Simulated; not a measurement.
# Molecular dynamics of BH$_{6}$O$_{2}$P

Input:

```yaml
crystal:
  periodic: [false, false, false]
  atoms:
    - { symbol: B, position_ang: [0.268263, 0.508135, 0.290253] }
    - { symbol: H, position_ang: [-1.018506, 0.725419, -0.470096] }
    - { symbol: O, position_ang: [1.269213, 1.25664, -0.293184] }
    - { symbol: O, position_ang: [0.110051, 0.599225, 1.648541] }
    - { symbol: H, position_ang: [-1.131313, -0.114422, -1.239801] }
    - { symbol: P, position_ang: [-0.304975, -1.286529, -0.540209] }
    - { symbol: H, position_ang: [1.364049, 1.144606, -1.241656] }
    - { symbol: H, position_ang: [0.654537, 1.311546, 2.004238] }
    - { symbol: H, position_ang: [0.186969, -2.65942, -0.498] }
    - { symbol: H, position_ang: [-1.398184, -1.4851, 0.33981] }
basis:
  gaussian: { orbitals: def2-SVP }
hamiltonian:
  xc: pbe0
md:
  timestep: 0.5
  n_steps: 200
  ensemble: nve
  temperature: 100.0
  initial_velocities: maxwell_boltzmann
  seed: 4215
```

Command:

```bash
$ dft run input.yaml --threads 2 --pin off --max-ram 3072MiB --backend cpu --events-out ev --progress --plain --runs-dir out
```

It starts at the highest image of a converged band. Of that band: Neighbouring images differ by up to 2.0 eV, so the band resolves the path poorly. A vibrational analysis at the climbing image gives one clearly imaginary mode, 1534i cm⁻¹: a first-order saddle point.

Output, in part (one step line in 3, the closing report, with atoms numbered from 0):

```
md step     0: t =     0.00 fs  T =   100.0 K  F+E_penalty+E_count = -14141.16289379 eV  E_kin = 0.103408 eV  conserved = -14141.05948579 eV  (25 SCF iters)
md step     3: t =     1.50 fs  T =    76.5 K  F+E_penalty+E_count = -14141.13787526 eV  E_kin = 0.079095 eV  conserved = -14141.05878011 eV  (32 SCF iters)
md step     6: t =     3.00 fs  T =    68.5 K  F+E_penalty+E_count = -14141.12954131 eV  E_kin = 0.070873 eV  conserved = -14141.05866868 eV  (31 SCF iters)
md step     9: t =     4.50 fs  T =    89.5 K  F+E_penalty+E_count = -14141.15184596 eV  E_kin = 0.092537 eV  conserved = -14141.05930886 eV  (31 SCF iters)
md step    12: t =     6.00 fs  T =    87.5 K  F+E_penalty+E_count = -14141.14890387 eV  E_kin = 0.090445 eV  conserved = -14141.05845868 eV  (31 SCF iters)
md step    15: t =     7.50 fs  T =   143.2 K  F+E_penalty+E_count = -14141.20676071 eV  E_kin = 0.148129 eV  conserved = -14141.05863182 eV  (29 SCF iters)
md step    18: t =     9.00 fs  T =   255.0 K  F+E_penalty+E_count = -14141.32239595 eV  E_kin = 0.263700 eV  conserved = -14141.05869605 eV  (30 SCF iters)
md step    21: t =    10.50 fs  T =   423.6 K  F+E_penalty+E_count = -14141.49597544 eV  E_kin = 0.437989 eV  conserved = -14141.05798609 eV  (29 SCF iters)
md step    24: t =    12.00 fs  T =   724.0 K  F+E_penalty+E_count = -14141.80764917 eV  E_kin = 0.748625 eV  conserved = -14141.05902438 eV  (30 SCF iters)
md step    27: t =    13.50 fs  T =  1057.5 K  F+E_penalty+E_count = -14142.15373913 eV  E_kin = 1.093516 eV  conserved = -14141.06022272 eV  (30 SCF iters)
md step    30: t =    15.00 fs  T =  1314.5 K  F+E_penalty+E_count = -14142.41945291 eV  E_kin = 1.359288 eV  conserved = -14141.06016523 eV  (30 SCF iters)
md step    33: t =    16.50 fs  T =  1477.2 K  F+E_penalty+E_count = -14142.58933178 eV  E_kin = 1.527538 eV  conserved = -14141.06179361 eV  (30 SCF iters)
md step    36: t =    18.00 fs  T =  1401.2 K  F+E_penalty+E_count = -14142.51039960 eV  E_kin = 1.448979 eV  conserved = -14141.06142095 eV  (30 SCF iters)
md step    39: t =    19.50 fs  T =  1126.5 K  F+E_penalty+E_count = -14142.22474658 eV  E_kin = 1.164867 eV  conserved = -14141.05987940 eV  (30 SCF iters)
md step    42: t =    21.00 fs  T =   837.1 K  F+E_penalty+E_count = -14141.92475313 eV  E_kin = 0.865660 eV  conserved = -14141.05909312 eV  (30 SCF iters)
md step    45: t =    22.50 fs  T =   651.6 K  F+E_penalty+E_count = -14141.73178363 eV  E_kin = 0.673758 eV  conserved = -14141.05802600 eV  (30 SCF iters)
md step    48: t =    24.00 fs  T =   694.2 K  F+E_penalty+E_count = -14141.77599965 eV  E_kin = 0.717858 eV  conserved = -14141.05814177 eV  (30 SCF iters)
md step    51: t =    25.50 fs  T =   933.2 K  F+E_penalty+E_count = -14142.02524892 eV  E_kin = 0.965013 eV  conserved = -14141.06023557 eV  (30 SCF iters)
md step    54: t =    27.00 fs  T =  1155.9 K  F+E_penalty+E_count = -14142.25541891 eV  E_kin = 1.195339 eV  conserved = -14141.06007976 eV  (30 SCF iters)
md step    57: t =    28.50 fs  T =  1387.3 K  F+E_penalty+E_count = -14142.49361298 eV  E_kin = 1.434535 eV  conserved = -14141.05907846 eV  (30 SCF iters)
md step    60: t =    30.00 fs  T =  1721.3 K  F+E_penalty+E_count = -14142.84093263 eV  E_kin = 1.779985 eV  conserved = -14141.06094756 eV  (29 SCF iters)
md step    63: t =    31.50 fs  T =  1946.3 K  F+E_penalty+E_count = -14143.07473778 eV  E_kin = 2.012655 eV  conserved = -14141.06208267 eV  (30 SCF iters)
md step    66: t =    33.00 fs  T =  1896.3 K  F+E_penalty+E_count = -14143.02227809 eV  E_kin = 1.960937 eV  conserved = -14141.06134133 eV  (29 SCF iters)
md step    69: t =    34.50 fs  T =  1637.1 K  F+E_penalty+E_count = -14142.75299299 eV  E_kin = 1.692908 eV  conserved = -14141.06008455 eV  (30 SCF iters)
md step    72: t =    36.00 fs  T =  1346.2 K  F+E_penalty+E_count = -14142.45045789 eV  E_kin = 1.392077 eV  conserved = -14141.05838135 eV  (30 SCF iters)
md step    75: t =    37.50 fs  T =  1230.3 K  F+E_penalty+E_count = -14142.33082473 eV  E_kin = 1.272221 eV  conserved = -14141.05860355 eV  (30 SCF iters)
md step    78: t =    39.00 fs  T =  1262.1 K  F+E_penalty+E_count = -14142.36513326 eV  E_kin = 1.305070 eV  conserved = -14141.06006311 eV  (29 SCF iters)
md step    81: t =    40.50 fs  T =  1277.7 K  F+E_penalty+E_count = -14142.38086150 eV  E_kin = 1.321251 eV  conserved = -14141.05961018 eV  (29 SCF iters)
md step    84: t =    42.00 fs  T =  1323.8 K  F+E_penalty+E_count = -14142.42713741 eV  E_kin = 1.368874 eV  conserved = -14141.05826357 eV  (28 SCF iters)
md step    87: t =    43.50 fs  T =  1560.5 K  F+E_penalty+E_count = -14142.67265182 eV  E_kin = 1.613718 eV  conserved = -14141.05893352 eV  (28 SCF iters)
md step    90: t =    45.00 fs  T =  1897.4 K  F+E_penalty+E_count = -14143.02385961 eV  E_kin = 1.962040 eV  conserved = -14141.06181998 eV  (25 SCF iters)
md step    93: t =    46.50 fs  T =  2022.9 K  F+E_penalty+E_count = -14143.15401597 eV  E_kin = 2.091848 eV  conserved = -14141.06216755 eV  (29 SCF iters)
md step    96: t =    48.00 fs  T =  1871.6 K  F+E_penalty+E_count = -14142.99586487 eV  E_kin = 1.935352 eV  conserved = -14141.06051246 eV  (30 SCF iters)
md step    99: t =    49.50 fs  T =  1648.3 K  F+E_penalty+E_count = -14142.76306950 eV  E_kin = 1.704456 eV  conserved = -14141.05861377 eV  (29 SCF iters)
md step   102: t =    51.00 fs  T =  1562.2 K  F+E_penalty+E_count = -14142.67492818 eV  E_kin = 1.615453 eV  conserved = -14141.05947567 eV  (30 SCF iters)
md step   105: t =    52.50 fs  T =  1544.2 K  F+E_penalty+E_count = -14142.65681548 eV  E_kin = 1.596876 eV  conserved = -14141.05993950 eV  (30 SCF iters)
md step   108: t =    54.00 fs  T =  1525.6 K  F+E_penalty+E_count = -14142.63758803 eV  E_kin = 1.577644 eV  conserved = -14141.05994394 eV  (30 SCF iters)
md step   111: t =    55.50 fs  T =  1501.5 K  F+E_penalty+E_count = -14142.61311924 eV  E_kin = 1.552639 eV  conserved = -14141.06047974 eV  (30 SCF iters)
md step   114: t =    57.00 fs  T =  1436.6 K  F+E_penalty+E_count = -14142.54529182 eV  E_kin = 1.485562 eV  conserved = -14141.05972969 eV  (30 SCF iters)
md step   117: t =    58.50 fs  T =  1464.8 K  F+E_penalty+E_count = -14142.57277086 eV  E_kin = 1.514741 eV  conserved = -14141.05803010 eV  (30 SCF iters)
md step   120: t =    60.00 fs  T =  1727.8 K  F+E_penalty+E_count = -14142.84774020 eV  E_kin = 1.786733 eV  conserved = -14141.06100689 eV  (30 SCF iters)
md step   123: t =    61.50 fs  T =  1923.4 K  F+E_penalty+E_count = -14143.05025893 eV  E_kin = 1.988920 eV  conserved = -14141.06133918 eV  (30 SCF iters)
md step   126: t =    63.00 fs  T =  1958.9 K  F+E_penalty+E_count = -14143.08590640 eV  E_kin = 2.025690 eV  conserved = -14141.06021598 eV  (30 SCF iters)
md step   129: t =    64.50 fs  T =  1936.1 K  F+E_penalty+E_count = -14143.06246470 eV  E_kin = 2.002033 eV  conserved = -14141.06043170 eV  (30 SCF iters)
md step   132: t =    66.00 fs  T =  1855.9 K  F+E_penalty+E_count = -14142.97894107 eV  E_kin = 1.919174 eV  conserved = -14141.05976710 eV  (29 SCF iters)
md step   135: t =    67.50 fs  T =  1797.2 K  F+E_penalty+E_count = -14142.91777363 eV  E_kin = 1.858434 eV  conserved = -14141.05933984 eV  (30 SCF iters)
md step   138: t =    69.00 fs  T =  1804.1 K  F+E_penalty+E_count = -14142.92586123 eV  E_kin = 1.865576 eV  conserved = -14141.06028483 eV  (30 SCF iters)
md step   141: t =    70.50 fs  T =  1763.9 K  F+E_penalty+E_count = -14142.88494006 eV  E_kin = 1.823996 eV  conserved = -14141.06094447 eV  (29 SCF iters)
md step   144: t =    72.00 fs  T =  1622.5 K  F+E_penalty+E_count = -14142.73716973 eV  E_kin = 1.677832 eV  conserved = -14141.05933768 eV  (29 SCF iters)
md step   147: t =    73.50 fs  T =  1561.8 K  F+E_penalty+E_count = -14142.67354384 eV  E_kin = 1.614984 eV  conserved = -14141.05855959 eV  (30 SCF iters)
md step   150: t =    75.00 fs  T =  1668.8 K  F+E_penalty+E_count = -14142.78575179 eV  E_kin = 1.725680 eV  conserved = -14141.06007136 eV  (30 SCF iters)
md step   153: t =    76.50 fs  T =  1776.6 K  F+E_penalty+E_count = -14142.89831603 eV  E_kin = 1.837156 eV  conserved = -14141.06115991 eV  (30 SCF iters)
md step   156: t =    78.00 fs  T =  1744.3 K  F+E_penalty+E_count = -14142.86427451 eV  E_kin = 1.803710 eV  conserved = -14141.06056463 eV  (29 SCF iters)
md step   159: t =    79.50 fs  T =  1631.9 K  F+E_penalty+E_count = -14142.74663516 eV  E_kin = 1.687478 eV  conserved = -14141.05915717 eV  (30 SCF iters)
md step   162: t =    81.00 fs  T =  1614.7 K  F+E_penalty+E_count = -14142.72840282 eV  E_kin = 1.669757 eV  conserved = -14141.05864544 eV  (30 SCF iters)
md step   165: t =    82.50 fs  T =  1750.8 K  F+E_penalty+E_count = -14142.87006516 eV  E_kin = 1.810509 eV  conserved = -14141.05955594 eV  (30 SCF iters)
md step   168: t =    84.00 fs  T =  1933.6 K  F+E_penalty+E_count = -14143.06010691 eV  E_kin = 1.999473 eV  conserved = -14141.06063391 eV  (30 SCF iters)
md step   171: t =    85.50 fs  T =  1999.0 K  F+E_penalty+E_count = -14143.12907258 eV  E_kin = 2.067115 eV  conserved = -14141.06195785 eV  (30 SCF iters)
md step   174: t =    87.00 fs  T =  1835.0 K  F+E_penalty+E_count = -14142.95723940 eV  E_kin = 1.897528 eV  conserved = -14141.05971133 eV  (30 SCF iters)
md step   177: t =    88.50 fs  T =  1702.0 K  F+E_penalty+E_count = -14142.81793549 eV  E_kin = 1.759954 eV  conserved = -14141.05798158 eV  (30 SCF iters)
md step   180: t =    90.00 fs  T =  1784.8 K  F+E_penalty+E_count = -14142.90603918 eV  E_kin = 1.845638 eV  conserved = -14141.06040168 eV  (29 SCF iters)
md step   183: t =    91.50 fs  T =  1826.8 K  F+E_penalty+E_count = -14142.95021154 eV  E_kin = 1.889031 eV  conserved = -14141.06118061 eV  (29 SCF iters)
md step   186: t =    93.00 fs  T =  1713.0 K  F+E_penalty+E_count = -14142.83083979 eV  E_kin = 1.771391 eV  conserved = -14141.05944839 eV  (29 SCF iters)
md step   189: t =    94.50 fs  T =  1623.9 K  F+E_penalty+E_count = -14142.73823007 eV  E_kin = 1.679291 eV  conserved = -14141.05893905 eV  (29 SCF iters)
md step   192: t =    96.00 fs  T =  1653.1 K  F+E_penalty+E_count = -14142.76872838 eV  E_kin = 1.709481 eV  conserved = -14141.05924712 eV  (29 SCF iters)
md step   195: t =    97.50 fs  T =  1778.0 K  F+E_penalty+E_count = -14142.89822026 eV  E_kin = 1.838553 eV  conserved = -14141.05966688 eV  (29 SCF iters)
md step   198: t =    99.00 fs  T =  1926.0 K  F+E_penalty+E_count = -14143.05233050 eV  E_kin = 1.991617 eV  conserved = -14141.06071393 eV  (29 SCF iters)
md step   200: t =   100.00 fs  T =  1972.4 K  F+E_penalty+E_count = -14143.10054988 eV  E_kin = 2.039628 eV  conserved = -14141.06092237 eV  (24 SCF iters)
Total energy: -14143.10057709 eV, -519.7493596701 hartree
Atom 0 at     0.812497     1.883935     1.019026 Å, force     0.597995     2.483747     0.625799 eV/Å
Atom 1 at     0.937178     2.995504     1.671163 Å, force     0.179808    -1.330861    -0.812736 eV/Å
Atom 2 at     1.238282     1.726700    -0.261970 Å, force    -0.187707    -0.198137     0.033789 eV/Å
Atom 3 at     0.158159     0.900255     1.640444 Å, force    -0.553703    -0.233889     0.162405 eV/Å
Atom 4 at     0.114630    -3.364910    -1.003752 Å, force     1.183079     0.324713    -0.025324 eV/Å
Atom 5 at    -0.579696    -2.130978    -0.880425 Å, force    -0.538008    -0.187514     0.590646 eV/Å
Atom 6 at     1.621177     2.509248    -0.661368 Å, force     0.048456     0.135040     0.070971 eV/Å
Atom 7 at    -0.238324     0.384274     0.936586 Å, force    -0.092814    -0.803464    -0.071674 eV/Å
Atom 8 at    -0.056623    -1.585165     0.383200 Å, force     0.213057    -0.712858    -0.722891 eV/Å
Atom 9 at    -1.387993    -3.061268    -0.159624 Å, force    -0.850163     0.523224     0.149015 eV/Å
Dipole moment:     0.085980    -0.012433    -0.266563 e Å
```

The run went to its last step. The conserved energy stayed within 0.29 meV per atom of its start (net change -0.14 meV per atom), so the integration is sound. The system heated up, since it started high on the potential surface and ran downhill. A run of 0.1 ps of so small a system gives no equilibrium averages. The orbitals stay closed-shell, which can raise the energy where a bond breaks towards radicals; this wasn't checked here.

The step under study would form B1–P6, H2–H5 and break B1–H2, H5–P6. These pairs go: B1–P6 2.06 → 4.65 Å, H2–H5 1.14 → 6.95 Å, B1–H2 1.51 → 1.29 Å, H5–P6 1.60 → 1.42 Å. In the last frame they stand as before the step (other bonds may differ from the relaxed reactants and products). It ends as BH3O2 + H3P. Pairs count as bonded within 1.25 times the sum of covalent radii (0.12 Å more for H–H).

Last frame:

```xyz
10
Properties=species:S:1:pos:R:3
B 0.812 1.884 1.019
H 0.937 2.995 1.671
O 1.238 1.727 -0.262
O 0.158 0.900 1.640
H 0.115 -3.365 -1.004
P -0.580 -2.131 -0.880
H 1.621 2.509 -0.661
H -0.238 0.384 0.937
H -0.057 -1.585 0.383
H -1.388 -3.061 -0.160
```

The run took 9.7 min on 2 threads of Arm Neoverse N1 (shared host), peak memory 0.17 GiB.
